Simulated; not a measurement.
The same group exchange along the group O, S, Te.

Calculated with an electronic-structure code (gas phase, PBE0-D4/def2-TZVP geometries, no zero-point term in ΔE). CCSD(T)/CBS adds triple-zeta CCSD(T) − MP2 to the extrapolated MP2 energy (def2 sets, frozen cores). This one scheme is used for every species. Elements past krypton have def2 core potentials. For Te outer-core shells are correlated without core-valence functions, which leaves a few kJ/mol of doubt a bond. Each species was taken in one conformer, which may not be the lowest.

| reaction | HF/CBS(def2) (kcal/mol) | CCSD(T)/CBS(def2) (kcal/mol) |
| --- | --- | --- |
| `CC[SiH2]O` + `[CH3][AlH2]` → `[CH3][AlH][OH]` + `CC[SiH3]` | -11.7 | -13.7 |
| `CC[SiH2]S` + `[CH3][AlH2]` → `[CH3][AlH][SH]` + `CC[SiH3]` | -16.3 | -16.0 |
| `CC[SiH2][TeH]` + `[CH3][AlH2]` → `[CH3][AlH][TeH]` + `CC[SiH3]` | -17.3 | -15.5 |

Largest T1 diagnostic: 0.011, for `[CH3][AlH][OH]`.

Wall times of runs on species here: PBE0-D4/def2-TZVP vibrational analysis (7 runs), 36 s to 2.6 min each. They ran on 2 to 4 threads of various Arm Neoverse and Intel Xeon processors (where recorded). Some shared hosts; development build.
